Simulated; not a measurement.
A short molecular-dynamics run on NbCp2(NCO)2 (C12H10N2NbO2).

```yaml
crystal:
  periodic: [false, false, false]
  atoms:
    - {symbol: Nb, position_ang: [0.062885, 0.003774, 0.001580]}
    - {symbol: C, position_ang: [-1.834455, 0.083064, 1.459609]}
    - {symbol: C, position_ang: [-0.934211, 1.112307, 1.878851]}
    - {symbol: C, position_ang: [0.234723, 0.465555, 2.401306]}
    - {symbol: C, position_ang: [0.053468, -0.937224, 2.301220]}
    - {symbol: C, position_ang: [-1.213027, -1.189474, 1.697702]}
    - {symbol: H, position_ang: [-2.844606, 0.243266, 1.067443]}
    - {symbol: H, position_ang: [-1.109694, 2.193811, 1.840674]}
    - {symbol: H, position_ang: [1.135810, 0.969313, 2.767953]}
    - {symbol: H, position_ang: [0.796492, -1.696894, 2.567965]}
    - {symbol: H, position_ang: [-1.640604, -2.176251, 1.481607]}
    - {symbol: C, position_ang: [-1.833607, -0.295000, -1.443932]}
    - {symbol: C, position_ang: [-0.800394, -1.173490, -1.894883]}
    - {symbol: C, position_ang: [0.264917, -0.351186, -2.398048]}
    - {symbol: C, position_ang: [-0.116872, 1.010354, -2.259688]}
    - {symbol: C, position_ang: [-1.401428, 1.059729, -1.649054]}
    - {symbol: H, position_ang: [-2.806106, -0.608049, -1.048362]}
    - {symbol: H, position_ang: [-0.820188, -2.269423, -1.885335]}
    - {symbol: H, position_ang: [1.225983, -0.710157, -2.782678]}
    - {symbol: H, position_ang: [0.507889, 1.876397, -2.505299]}
    - {symbol: H, position_ang: [-1.963042, 1.968086, -1.397737]}
    - {symbol: N, position_ang: [1.495349, 1.468071, 0.026851]}
    - {symbol: C, position_ang: [2.459319, 2.201174, 0.044614]}
    - {symbol: O, position_ang: [3.387734, 2.951388, 0.063056]}
    - {symbol: N, position_ang: [1.592245, -1.357294, -0.044512]}
    - {symbol: C, position_ang: [2.575042, -2.061398, -0.113382]}
    - {symbol: O, position_ang: [3.526349, -2.780430, -0.177550]}
basis:
  gaussian: {orbitals: def2-SVP}
magnetization: {spin_polarized: false, initial_magnetization: 1}
hamiltonian: {xc: {name: r2SCAN}, dispersion: d4}
md: {timestep: 0.5 fs, n_steps: 25, ensemble: nve, temperature: 1500, initial_velocities: maxwell_boltzmann, seed: 789}
scf: {omitted_lower_state_checks: [starts]}
```

```sh
$ dft run in.yaml --threads 2 --pin off --events-out ev --progress --plain --max-ram 32768MiB --backend cuda --devices 0, --max-vram 18GiB
```

```json
{"step": "0", "time (fs)": "0.0", "potential energy (eV)": "-21210.7489", "kinetic (eV)": "4.8472", "T (K)": "1500", "conserved (eV)": "-21205.9017"}
{"step": "1", "time (fs)": "0.5", "potential energy (eV)": "-21210.7020", "kinetic (eV)": "4.8003", "T (K)": "1485", "conserved (eV)": "-21205.9017"}
{"step": "2", "time (fs)": "1.0", "potential energy (eV)": "-21210.5315", "kinetic (eV)": "4.6315", "T (K)": "1433", "conserved (eV)": "-21205.9000"}
{"step": "3", "time (fs)": "1.5", "potential energy (eV)": "-21210.2657", "kinetic (eV)": "4.3688", "T (K)": "1352", "conserved (eV)": "-21205.8969"}
{"step": "4", "time (fs)": "2.0", "potential energy (eV)": "-21209.9525", "kinetic (eV)": "4.0587", "T (K)": "1256", "conserved (eV)": "-21205.8939"}
{"step": "5", "time (fs)": "2.5", "potential energy (eV)": "-21209.6395", "kinetic (eV)": "3.7473", "T (K)": "1160", "conserved (eV)": "-21205.8923"}
{"step": "6", "time (fs)": "3.0", "potential energy (eV)": "-21209.3525", "kinetic (eV)": "3.4599", "T (K)": "1071", "conserved (eV)": "-21205.8926"}
{"step": "7", "time (fs)": "3.5", "potential energy (eV)": "-21209.0882", "kinetic (eV)": "3.1943", "T (K)": "988", "conserved (eV)": "-21205.8939"}
{"step": "8", "time (fs)": "4.0", "potential energy (eV)": "-21208.8278", "kinetic (eV)": "2.9330", "T (K)": "908", "conserved (eV)": "-21205.8948"}
{"step": "9", "time (fs)": "4.5", "potential energy (eV)": "-21208.5568", "kinetic (eV)": "2.6622", "T (K)": "824", "conserved (eV)": "-21205.8946"}
{"step": "10", "time (fs)": "5.0", "potential energy (eV)": "-21208.2765", "kinetic (eV)": "2.3831", "T (K)": "737", "conserved (eV)": "-21205.8934"}
{"step": "11", "time (fs)": "5.5", "potential energy (eV)": "-21208.0038", "kinetic (eV)": "2.1120", "T (K)": "654", "conserved (eV)": "-21205.8918"}
{"step": "12", "time (fs)": "6.0", "potential energy (eV)": "-21207.7628", "kinetic (eV)": "1.8725", "T (K)": "579", "conserved (eV)": "-21205.8903"}
{"step": "13", "time (fs)": "6.5", "potential energy (eV)": "-21207.5764", "kinetic (eV)": "1.6871", "T (K)": "522", "conserved (eV)": "-21205.8892"}
{"step": "14", "time (fs)": "7.0", "potential energy (eV)": "-21207.4607", "kinetic (eV)": "1.5719", "T (K)": "486", "conserved (eV)": "-21205.8888"}
{"step": "15", "time (fs)": "7.5", "potential energy (eV)": "-21207.4222", "kinetic (eV)": "1.5332", "T (K)": "474", "conserved (eV)": "-21205.8890"}
{"step": "16", "time (fs)": "8.0", "potential energy (eV)": "-21207.4574", "kinetic (eV)": "1.5676", "T (K)": "485", "conserved (eV)": "-21205.8898"}
{"step": "17", "time (fs)": "8.5", "potential energy (eV)": "-21207.5533", "kinetic (eV)": "1.6623", "T (K)": "514", "conserved (eV)": "-21205.8910"}
{"step": "18", "time (fs)": "9.0", "potential energy (eV)": "-21207.6899", "kinetic (eV)": "1.7973", "T (K)": "556", "conserved (eV)": "-21205.8926"}
{"step": "19", "time (fs)": "9.5", "potential energy (eV)": "-21207.8416", "kinetic (eV)": "1.9474", "T (K)": "603", "conserved (eV)": "-21205.8943"}
{"step": "20", "time (fs)": "10.0", "potential energy (eV)": "-21207.9818", "kinetic (eV)": "2.0860", "T (K)": "646", "conserved (eV)": "-21205.8958"}
{"step": "21", "time (fs)": "10.5", "potential energy (eV)": "-21208.0867", "kinetic (eV)": "2.1899", "T (K)": "678", "conserved (eV)": "-21205.8967"}
{"step": "22", "time (fs)": "11.0", "potential energy (eV)": "-21208.1428", "kinetic (eV)": "2.2462", "T (K)": "695", "conserved (eV)": "-21205.8966"}
{"step": "23", "time (fs)": "11.5", "potential energy (eV)": "-21208.1541", "kinetic (eV)": "2.2590", "T (K)": "699", "conserved (eV)": "-21205.8951"}
{"step": "24", "time (fs)": "12.0", "potential energy (eV)": "-21208.1444", "kinetic (eV)": "2.2516", "T (K)": "697", "conserved (eV)": "-21205.8928"}
{"step": "25", "time (fs)": "12.5", "potential energy (eV)": "-21208.1501", "kinetic (eV)": "2.2592", "T (K)": "699", "conserved (eV)": "-21205.8908"}
```

Velocities are drawn at the set temperature; a run this short doesn't reach equilibrium.

In the def2 sets Nb takes a core potential; there is no spin–orbit coupling.

With spin_polarized false and unpaired electrons the run is restricted open-shell.

Frames (Å, forces in eV/Å):

```xyz
27
time=0.0 fs
Nb    0.063    0.004    0.002   -0.114   -0.003    0.010
C    -1.834    0.083    1.460    0.048    0.023    0.050
C    -0.934    1.112    1.879   -0.001   -0.094    0.006
C     0.235    0.466    2.401   -0.047   -0.070   -0.017
C     0.053   -0.937    2.301   -0.033    0.072   -0.021
C    -1.213   -1.189    1.698    0.041    0.064    0.022
H    -2.845    0.243    1.067    0.225   -0.031    0.077
H    -1.110    2.194    1.841    0.039   -0.228   -0.003
H     1.136    0.969    2.768   -0.192   -0.108   -0.091
H     0.796   -1.697    2.568   -0.159    0.168   -0.075
H    -1.641   -2.176    1.482    0.089    0.207    0.042
C    -1.834   -0.295   -1.444    0.083   -0.023   -0.060
C    -0.800   -1.173   -1.895   -0.025    0.149   -0.028
C     0.265   -0.351   -2.398   -0.088    0.067    0.049
C    -0.117    1.010   -2.260   -0.037   -0.109    0.004
C    -1.401    1.060   -1.649    0.059   -0.070   -0.022
H    -2.806   -0.608   -1.048    0.220    0.065   -0.075
H    -0.820   -2.269   -1.885    0.008    0.231    0.010
H     1.226   -0.710   -2.783   -0.205    0.077    0.099
H     0.508    1.876   -2.505   -0.136   -0.197    0.068
H    -1.963    1.968   -1.398    0.120   -0.193   -0.051
N     1.495    1.468    0.027    0.739    0.573    0.009
C     2.459    2.201    0.045   -0.032   -0.002    0.007
O     3.388    2.951    0.063   -0.656   -0.529   -0.016
N     1.592   -1.357   -0.045    0.755   -0.552   -0.048
C     2.575   -2.061   -0.113   -0.014   -0.009    0.011
O     3.526   -2.780   -0.178   -0.686    0.520    0.043
27
time=1.5 fs
Nb    0.059    0.005    0.005   -0.055    0.022   -0.198
C    -1.824    0.085    1.427    1.491   -0.472    1.074
C    -0.900    1.098    1.905   -2.755    0.276   -1.318
C     0.212    0.467    2.393    2.174   -1.019    1.137
C     0.043   -0.931    2.311    0.832   -0.836    0.017
C    -1.198   -1.198    1.720   -0.845    0.482   -0.480
H    -2.815    0.282    1.063   -0.503   -0.013   -0.199
H    -1.157    2.144    1.869    0.272    0.542    0.044
H     1.130    0.886    2.787    0.074    0.445   -0.013
H     0.817   -1.703    2.531   -0.598    0.676   -0.015
H    -1.586   -2.198    1.548   -0.195   -0.065   -0.187
C    -1.847   -0.310   -1.442    0.785    0.506   -0.588
C    -0.791   -1.190   -1.885    0.044    2.106   -0.080
C     0.261   -0.324   -2.399   -2.228   -0.063    0.899
C    -0.088    1.021   -2.287   -2.088    0.022    0.872
C    -1.414    1.052   -1.648    2.515   -2.044   -1.100
H    -2.867   -0.532   -1.114    0.301   -0.359    0.143
H    -0.737   -2.255   -1.883   -0.155   -0.893    0.035
H     1.155   -0.613   -2.820    2.276   -1.088   -0.847
H     0.542    1.866   -2.588   -0.243   -0.119    0.238
H    -1.965    1.900   -1.419   -1.183    1.872    0.494
N     1.496    1.458    0.010    1.282    1.077    0.029
C     2.463    2.199    0.032   -0.763   -0.630    0.121
O     3.391    2.943    0.073   -0.471   -0.349   -0.088
N     1.594   -1.351   -0.050    0.279   -0.087    0.040
C     2.582   -2.039   -0.107   -0.085   -0.312   -0.085
O     3.508   -2.781   -0.174   -0.157    0.325    0.054
27
time=3.5 fs
Nb    0.054    0.007    0.009    0.079    0.066   -0.471
C    -1.807    0.085    1.386    2.110   -0.930    1.955
C    -0.862    1.080    1.936   -6.680    2.042   -3.185
C     0.188    0.467    2.385    5.843   -2.449    2.903
C     0.032   -0.925    2.323    1.464   -1.342   -0.082
C    -1.180   -1.208    1.749   -2.019    0.514   -1.174
H    -2.792    0.332    1.050   -0.652   -0.107   -0.214
H    -1.210    2.096    1.908    0.574    0.848    0.118
H     1.124    0.792    2.812    0.180    0.950    0.013
H     0.824   -1.690    2.482   -0.539    0.649    0.259
H    -1.520   -2.230    1.629   -0.433   -0.138   -0.410
C    -1.863   -0.329   -1.441    1.092    0.951   -1.000
C    -0.779   -1.207   -1.872    0.059    2.783   -0.159
C     0.250   -0.288   -2.398   -1.145   -1.664    0.339
C    -0.056    1.037   -2.320   -3.971    0.490    1.679
C    -1.424    1.036   -1.650    3.155   -1.554   -1.379
H    -2.936   -0.443   -1.195    0.732   -0.767    0.300
H    -0.631   -2.265   -1.880   -0.334   -0.832    0.055
H     1.133   -0.520   -2.896    1.929   -1.321   -0.583
H     0.579    1.849   -2.690   -0.341    0.018    0.412
H    -2.007    1.870   -1.432   -1.120    1.765    0.433
N     1.499    1.448   -0.012    1.484    1.339    0.054
C     2.466    2.195    0.016   -1.138   -0.992    0.270
O     3.395    2.932    0.086   -0.332   -0.206   -0.175
N     1.597   -1.343   -0.058   -0.399    0.547    0.166
C     2.590   -2.009   -0.100   -0.130   -0.685   -0.186
O     3.482   -2.782   -0.169    0.535    0.027    0.063
27
time=5.0 fs
Nb    0.050    0.009    0.012    0.257    0.120   -0.650
C    -1.789    0.084    1.360    1.348   -0.901    2.215
C    -0.847    1.070    1.953   -8.368    3.271   -3.995
C     0.181    0.461    2.385    7.537   -2.907    3.707
C     0.027   -0.923    2.332    1.434   -1.168   -0.198
C    -1.171   -1.215    1.768   -2.694    0.147   -1.613
H    -2.790    0.368    1.035    0.009   -0.381    0.034
H    -1.236    2.080    1.940    0.789    0.638    0.133
H     1.125    0.744    2.831    0.158    1.154   -0.007
H     0.817   -1.664    2.452    0.011    0.081    0.515
H    -1.481   -2.256    1.680   -0.493    0.117   -0.521
C    -1.873   -0.342   -1.443    1.206    1.142   -1.191
C    -0.770   -1.214   -1.863    0.214    1.962   -0.250
C     0.239   -0.265   -2.397    1.626   -3.241   -1.268
C    -0.040    1.049   -2.341   -4.742    0.807    2.010
C    -1.424    1.021   -1.654    1.777    0.861   -0.936
H    -2.970   -0.395   -1.249    0.981   -0.994    0.412
H    -0.560   -2.293   -1.875   -0.625    0.279    0.074
H     1.166   -0.482   -2.968   -0.288   -0.913    0.802
H     0.599    1.836   -2.757   -0.412    0.125    0.520
H    -2.065    1.892   -1.431    0.327   -0.207   -0.088
N     1.504    1.442   -0.029    1.184    1.174    0.060
C     2.466    2.190    0.004   -0.842   -0.797    0.396
O     3.398    2.923    0.095   -0.380   -0.226   -0.246
N     1.599   -1.336   -0.063   -0.789    0.919    0.255
C     2.596   -1.988   -0.095   -0.213   -0.881   -0.240
O     3.464   -2.782   -0.165    0.985   -0.182    0.069
27
time=7.0 fs
Nb    0.045    0.011    0.016    0.614    0.234   -0.853
C    -1.763    0.080    1.331   -0.054   -0.595    2.499
C    -0.850    1.067    1.965   -6.991    2.865   -3.579
C     0.194    0.446    2.395    6.288   -1.679    3.223
C     0.024   -0.924    2.344    1.126   -0.807   -0.279
C    -1.167   -1.223    1.788   -2.962   -0.277   -1.959
H    -2.785    0.401    1.016    0.765   -0.748    0.269
H    -1.245    2.081    1.987    0.818    0.424    0.050
H     1.130    0.719    2.856    0.232    1.214    0.011
H     0.810   -1.630    2.429    0.810   -0.814    0.749
H    -1.446   -2.287    1.730   -0.539    0.480   -0.636
C    -1.882   -0.355   -1.448    1.782    1.275   -1.391
C    -0.757   -1.218   -1.851    0.406    1.192   -0.418
C     0.229   -0.243   -2.399    3.378   -4.194   -2.351
C    -0.032    1.067   -2.365   -5.083    0.584    2.168
C    -1.421    1.004   -1.662    0.394    2.777   -0.580
H    -2.984   -0.364   -1.307    0.791   -1.166    0.596
H    -0.487   -2.319   -1.867   -0.968    1.253    0.092
H     1.197   -0.463   -3.035   -1.651   -0.635    1.789
H     0.611    1.823   -2.828   -0.484    0.274    0.631
H    -2.130    1.911   -1.433    1.495   -1.596   -0.449
N     1.514    1.438   -0.051    0.295    0.562    0.041
C     2.464    2.181   -0.010    0.131   -0.069    0.591
O     3.400    2.911    0.107   -0.557   -0.346   -0.349
N     1.599   -1.325   -0.070   -0.974    1.152    0.343
C     2.604   -1.963   -0.088   -0.473   -0.994   -0.290
O     3.442   -2.783   -0.159    1.412   -0.365    0.083
27
time=8.5 fs
Nb    0.041    0.012    0.018    0.944    0.350   -0.992
C    -1.743    0.075    1.314   -0.779   -0.412    2.810
C    -0.867    1.070    1.966   -4.016    1.400   -2.502
C     0.216    0.431    2.409    3.567    0.137    2.073
C     0.024   -0.926    2.352    1.351   -1.114   -0.225
C    -1.169   -1.230    1.800   -2.582   -0.204   -2.013
H    -2.764    0.408    1.009    0.723   -0.832    0.222
H    -1.231    2.092    2.023    0.623    0.403   -0.073
H     1.141    0.730    2.875    0.286    1.077    0.019
H     0.822   -1.622    2.430    0.688   -0.888    0.764
H    -1.433   -2.299    1.752   -0.603    0.503   -0.697
C    -1.886   -0.362   -1.455    2.560    1.298   -1.487
C    -0.746   -1.218   -1.843    0.352    1.407   -0.570
C     0.229   -0.235   -2.405    3.197   -3.928   -2.208
C    -0.037    1.082   -2.377   -4.951   -0.190    2.155
C    -1.417    0.996   -1.670    0.043    2.931   -0.556
H    -2.975   -0.370   -1.336    0.280   -1.174    0.725
H    -0.455   -2.309   -1.859   -1.004    1.098    0.088
H     1.183   -0.464   -3.043   -1.470   -0.602    1.732
H     0.608    1.820   -2.866   -0.510    0.373    0.679
H    -2.144    1.889   -1.445    1.536   -1.495   -0.434
N     1.521    1.435   -0.067   -0.515   -0.010    0.009
C     2.463    2.175   -0.020    0.929    0.540    0.735
O     3.401    2.901    0.116   -0.622   -0.387   -0.413
N     1.597   -1.315   -0.074   -0.821    1.101    0.381
C     2.609   -1.946   -0.084   -0.766   -1.000   -0.321
O     3.428   -2.784   -0.155    1.560   -0.383    0.101
27
time=10.5 fs
Nb    0.037    0.014    0.021    1.404    0.530   -1.177
C    -1.718    0.068    1.300   -1.113   -0.419    3.273
C    -0.901    1.078    1.960   -0.032   -0.225   -0.975
C     0.256    0.412    2.433    0.226    2.195    0.620
C     0.028   -0.933    2.362    2.087   -2.005   -0.063
C    -1.180   -1.239    1.810   -1.425    0.420   -1.829
H    -2.716    0.390    1.005   -0.171   -0.631   -0.113
H    -1.192    2.120    2.069    0.282    0.219   -0.288
H     1.163    0.779    2.901    0.074    0.625   -0.112
H     0.858   -1.639    2.456   -0.310   -0.269    0.602
H    -1.436   -2.299    1.758   -0.701    0.178   -0.724
C    -1.883   -0.368   -1.468    3.351    1.247   -1.444
C    -0.731   -1.214   -1.834   -0.016    2.634   -0.809
C     0.237   -0.234   -2.419    0.989   -2.486   -0.693
C    -0.056    1.101   -2.388   -4.272   -1.660    1.945
C    -1.411    0.994   -1.681    0.597    1.484   -0.817
H    -2.954   -0.416   -1.350   -0.257   -1.038    0.805
H    -0.446   -2.264   -1.845   -0.696   -0.205    0.065
H     1.122   -0.488   -3.000    0.412   -0.860    0.519
H     0.587    1.829   -2.894   -0.524    0.444    0.710
H    -2.115    1.815   -1.475    0.375    0.093   -0.060
N     1.530    1.432   -0.089   -1.306   -0.543   -0.031
C     2.463    2.167   -0.031    1.423    0.915    0.858
O     3.401    2.887    0.126   -0.418   -0.218   -0.440
N     1.593   -1.298   -0.079   -0.333    0.794    0.404
C     2.613   -1.926   -0.079   -1.147   -1.022   -0.361
O     3.412   -2.786   -0.149    1.499   -0.197    0.137
27
time=12.5 fs
Nb    0.033    0.017    0.024    1.818    0.719   -1.331
C    -1.697    0.059    1.296   -1.357   -0.529    3.493
C    -0.934    1.085    1.952    2.706   -0.632    0.239
C     0.296    0.400    2.460   -1.815    2.976   -0.331
C     0.038   -0.946    2.372    2.151   -2.145    0.059
C    -1.195   -1.247    1.814    0.069    1.051   -1.426
H    -2.674    0.349    0.997   -1.132   -0.333   -0.467
H    -1.143    2.155    2.103   -0.022   -0.300   -0.536
H     1.187    0.852    2.922   -0.333   -0.004   -0.329
H     0.883   -1.666    2.505   -0.966    0.147    0.362
H    -1.466   -2.292    1.736   -0.692   -0.113   -0.670
C    -1.870   -0.370   -1.486    2.782    1.025   -1.031
C    -0.716   -1.201   -1.828   -0.336    3.437   -1.095
C     0.247   -0.242   -2.435   -1.965   -0.590    1.280
C    -0.090    1.115   -2.393   -2.912   -2.896    1.410
C    -1.404    0.996   -1.695    1.674   -0.890   -1.158
H    -2.941   -0.502   -1.334    0.206   -0.675    0.671
H    -0.463   -2.227   -1.828   -0.334   -1.409    0.043
H     1.079   -0.546   -2.940    2.882   -1.289   -1.056
H     0.546    1.855   -2.894   -0.543    0.400    0.726
H    -2.076    1.748   -1.505   -1.611    2.464    0.520
N     1.536    1.427   -0.111   -1.390   -0.512   -0.033
C     2.468    2.162   -0.039    0.846    0.458    0.836
O     3.400    2.873    0.136    0.176    0.244   -0.370
N     1.588   -1.279   -0.083    0.260    0.355    0.417
C     2.613   -1.910   -0.076   -1.349   -1.164   -0.398
O     3.399   -2.789   -0.143    1.188    0.205    0.176
```

It took 3.5 min on 2 threads of AMD EPYC 7R13 on a shared host and a share (18 GiB) of an NVIDIA H100 80GB HBM3, peak host memory 1.2 GiB.
